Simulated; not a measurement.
Reaction (isomerisation): `[CH3][Ge]([CH3])([F])[Cl]` → `FC[CH](Cl)[GeH3]`

Gas-phase electronic energies from the program, PBE0-D4/def2-TZVP geometries. CBS: MP2 limit from def2 TZ/QZ plus the TZ coupled-cluster correction, frozen cores. Functionals use def2-TZVPP. B3LYP here is the variant with VWN-RPA as its local correlation; programs differ in this. For Ge outer-core shells are correlated without core-valence functions, which leaves a few kJ/mol of doubt a bond. Scalar relativity is left out up to krypton. One conformer a species, not always the lowest.

```tsv
level	ΔE (kJ/mol)	difference from CCSD(T)/CBS
PBE0-D4	346.3	-6.4
B3LYP-D4	349.2	-3.5
PBE	338.9	-13.8
r2SCAN	355.8	3.1
HF/def2-TZVPP	365.1	12.4
SCS-MP2/def2-TZVPP	361.6	8.9
CCSD/def2-TZVPP	356.3	3.6
MP2/def2-QZVPP	368.6	15.9
HF/CBS(def2)	366.0	13.3
CCSD/CBS(def2)	354.9	2.2
CCSD(T)/CBS	352.7	0
```

Largest T1 diagnostic among the species: 0.011.

From PBE to PBE0 (25 % exact exchange), in def2-TZVPP and without D4, ΔE moves by +7.9 kJ/mol.

CCSD(T)/CBS has its own doubt, a few kJ/mol and more with outer-core shells, so smaller differences from it don't rank the levels.

Wall times of runs on species here (11 atoms): CCSD(T)/def2-TZVPP single point (2 runs), 3.7 to 4.3 s each; PBE0-D4/def2-TZVP relaxation (2 runs), 10 to 23 s each. They ran on one NVIDIA H100 GPU, with 2 threads of AMD EPYC 7R13. The hosts and some GPUs were shared, so the times are rough. The program was a development build.
